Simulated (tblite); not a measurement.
Compound: C2H8ClSi4 (doublet state).
SMILES with atom numbers: `[H]/[C:1]=[CH:2]\[Si@@H:3]1[SiH2:4][SiH2:5][Si@H:6]1[Cl:7]` (hydrogens: H8 on C1; H9 on C2; H10 on Si3; H11, H12 on Si4; H13, H14 on Si5; H15 on Si6)

Structure used (GFN2-xTB), in Å, numbered top down from 1:
```
atom  x, y, z in Å
C1     3.3358    0.3172   -0.8772
C2     2.0770    0.5218   -0.7464
Si3    0.8513   -0.5813    0.2879
Si4   -0.9996   -1.1738   -1.0793
Si5   -2.3194    0.4391    0.0355
Si6   -0.5532    0.8540    1.5559
Cl7   -0.9834    0.0449    3.4044
H8     4.0282   -0.4114   -0.5159
H9     1.5728    1.3506   -1.2243
H10    1.6951   -1.6100    0.9201
H11   -0.8181   -0.9975   -2.5266
H12   -1.4737   -2.5610   -0.9800
H13   -3.6022    0.0000    0.5963
H14   -2.6877    1.6023   -0.7839
H15   -0.1274    2.2131    1.9115
```

Level: GFN2-xTB in tblite, geometry and Hessian alike; calculated harmonic values, unscaled, isolated species. Errors from tens to a few hundred cm⁻¹ against measured bands are possible. Modes of hydrogen on silicon can be 10 to 20 % off. One conformer, not necessarily the lowest. Open shells enter through the occupations alone, without spin polarisation, and single modes of such species can be off by tens of per cent.

Harmonic wavenumbers (cm⁻¹): 34.1, 46.5, 60.7, 99.2, 109.2, 137.6, 216.0, 273.1, 292.3, 334.0, 347.6, 356.0, 366.5, 381.8, 395.3, 429.3, 466.8, 478.7, 517.5, 534.2, 553.8, 575.4, 590.9, 600.2, 637.7, 788.5, 815.6, 841.8, 918.8, 1138.8, 1692.4, 2138.9, 2158.4, 2165.4, 2182.6, 2188.2, 2203.0, 3000.0, 3155.0.

A = 1185, B = 756.9, C = 544.3 MHz; mass 178.939 u (most abundant isotopes); point group C1, symmetry number 1; spin multiplicity 2.

What is the zero-point energy?

½Σν̃ = 17111 cm⁻¹ = 48.92 kcal/mol.

Entropy at 350 K, 1 bar (ideal gas, RRHO, classical rotation)?

Translation 42.28, rotation 31.34, vibration 49.70, spin (R ln 2) 1.38: S = 124.7 cal/(mol K).

And Cp and H(350 K) − H(0)?

Cp = 52.33 cal/(mol K), of which vibrations give 44.38 (their classical limit is 39 R = 77.5); H(350 K) − H(0) = 11.55 kcal/mol without the zero-point energy, 8.77 from vibrations.

How do the functions run with temperature in this model?

| T (K) | S (cal/(mol K)) | Cp (cal/(mol K)) | H − H(0) (kcal/mol) | G − H(0) (kcal/mol) | ln q(vib) |
| --- | --- | --- | --- | --- | --- |
| 150 | 89.3 | 31.0 | 2.90 | -10.50 | 4.88 |
| 250 | 108.4 | 44.1 | 6.70 | -20.41 | 8.70 |
| 298.15 | 116.6 | 48.5 | 8.93 | -25.84 | 10.51 |
| 400 | 131.9 | 55.3 | 14.24 | -38.51 | 14.17 |
| 600 | 156.0 | 63.4 | 26.18 | -67.40 | 20.64 |
| 900 | 183.2 | 70.9 | 46.43 | -118.49 | 28.73 |

q(vib) and H(0) count from the zero-point level.

Blend soft modes into free rotors: weight 1/[1 + (100 cm⁻¹/ν̃)⁴] for the oscillator and the rest for a rotor with moment μB/(μ + B), μ = h/(8π²ν), B = 10⁻⁴⁴ kg m². What vibrational entropy results?

44.65 cal/(mol K) in place of 49.70, which changes −T·S at 350 K by +1.77 kcal/mol.

Which modes carry the vibrational entropy at 350 K?

34.1 cm⁻¹: 5.89; 46.5 cm⁻¹: 5.28; 60.7 cm⁻¹: 4.75; 99.2 cm⁻¹: 3.78; 109.2 cm⁻¹: 3.60; 137.6 cm⁻¹: 3.15 cal/(mol K); the other 33 give 23.25 together.

Hindered rotation and anharmonicity are outside this model. Other conformers, if any are populated, would add a mixing term that is left out. The structure is chiral; the term R ln 2 for an equal mix with its mirror image is left out.

Cost: the GFN2-xTB harmonic vibrations run behind this (15 atoms in its input) took 0.79 s on one thread of Arm Neoverse V2, with a peak memory of 0.18 GiB. The host was shared with other jobs, which can slow a run.
